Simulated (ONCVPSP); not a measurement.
**Building the ONCV potential for americium (PBE, scalar-relativistic).**

| Quantity | Value |
| --- | --- |
| Element | americium (Am) |
| Generator | ONCVPSP 4.0.1 |
| Type | optimised norm-conserving Vanderbilt (ONCV) |
| Functional | PBE |
| Relativity | scalar-relativistic |
| Frozen core | [Xe] 4f14 5d10 6s2 |
| Valence charge | 15 |
| Reference configuration | 5f7 6p6 7s1 (charge +1) |
| Partial waves | 7s: rc 3.10 bohr, ncon 3, nbas 6, qcut 1.7 1/bohr, 2 projectors, debl 2.6 Ha; 6p: rc 1.60 bohr, ncon 4, nbas 8, qcut 6 1/bohr, 2 projectors, debl 0.4 Ha; d scattering state at 0.17 Ha: rc 3.40 bohr, ncon 4, nbas 8, qcut 2.8 1/bohr, 2 projectors, debl 2.9 Ha; 5f: rc 1.60 bohr, ncon 3, nbas 8, qcut 10 1/bohr, local |
| Local potential | the f channel |
| Core correction | Teter function, fcfact 2, rcfact 1.35 |

In the p channel the program set the typed energies aside and used -1.073, 0.250 Ha. In the d channel the program set the typed energies aside and used -0.247, 2.653 Ha.

**Question.** Does the generator finish with these settings?

**Answer.** Yes, a potential is produced and its reference levels are reproduced.

**Question.** Estimate the cutoffs (Ha) at which the residual kinetic energy of the hardest occupied pseudo-wave falls to 1 and 0.1 mHa per electron.

**Answer.** 41 Ha and 45 Ha.

**Question.** What does a ghost test show?

**Answer.** Ghosts flagged at negative energy: s at -220.2 eV (a further GHOST(-) flag falls on a real empty level of the atom); GHOST(+) flagged for s at 2.36 eV, d at 2.96 eV, p at 42.6 eV. A true bound ghost makes a file unfit for plane-wave use.

**Question.** Which valence shell sets the plane-wave cutoff?

**Answer.** 5f: 41 Ha for 1 mHa per electron, against 16 Ha for 6p.

Its largest configuration-test error is -112 meV (5f6 6p6 7s2). 1 of 4 tests not solved or not reliable.

Timing: the ONCVPSP run behind this took 4.3 s on one thread (processor not recorded).
